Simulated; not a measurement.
Intended: CHOS (SMILES O=C=[SH+]), charge +1, singlet, geometry from GFN2-xTB, PBE0/6-31G.

Input for the program:
Input:
```yaml
crystal:
  periodic: [false, false, false]
  atoms:
    - {symbol: O, position_ang: [1.65943916, -0.41995957, 0.20770173]}
    - {symbol: C, position_ang: [0.57320951, -0.15369142, 0.08329200]}
    - {symbol: S, position_ang: [-0.95546310, 0.29395335, -0.18938823]}
    - {symbol: H, position_ang: [-1.09703242, 0.07933879, 0.12808197]}
basis:
  gaussian:
    orbitals: 6-31G
hamiltonian:
  xc: pbe0
total_charge: 1
```

What the program printed (banner, timings and long lists left out):

```
Functional definition: PBE0
374 factors; integrals over basis functions are off by at most 2.0e-4 eV
mean field evaluation 1: about -13802.0467 eV, gradient 5.8e1 eV
mean field evaluation 2: about -13772.8431 eV, gradient 1.3e2 eV
mean field evaluation 4: about -13808.0184 eV, gradient 2.6e0 eV
mean field evaluation 8: about -13808.0383 eV, gradient 1.8e-1 eV
a density is far from that of the atoms, so the factors are made again for it
415 factors; integrals over basis functions are off by at most 4.2e-5 eV
mean field evaluation 16: about -13808.0390 eV, gradient 5.4e-2 eV
mean field -13808.03854616 eV, -507.4360571466 hartree, gradient 1.2e-5 eV, S^2 0.000000; 0 other end points of the search recorded, 0 dependent functions left out
reference -13808.03856045 eV, -507.4360576720 hartree; 15, 15 occupied and 18, 18 virtual orbitals, 415 factors
Total energy: -13808.03856045 eV, -507.4360576720 hartree
```

Q: Find the mistake and give the fix.

A: Two atoms were placed far too close. The run ends without an error, but with the wrong result: -507.43606 Eh against -511.39378 Eh for the correct input (3.96 Eh). Mend: move them back to a bonding distance.
Input:
```diff
-    - {symbol: H, position_ang: [-1.09703242, 0.07933879, 0.12808197]}
+    - {symbol: H, position_ang: [-1.42736083, -0.42142851, 0.86884578]}
 basis:
```
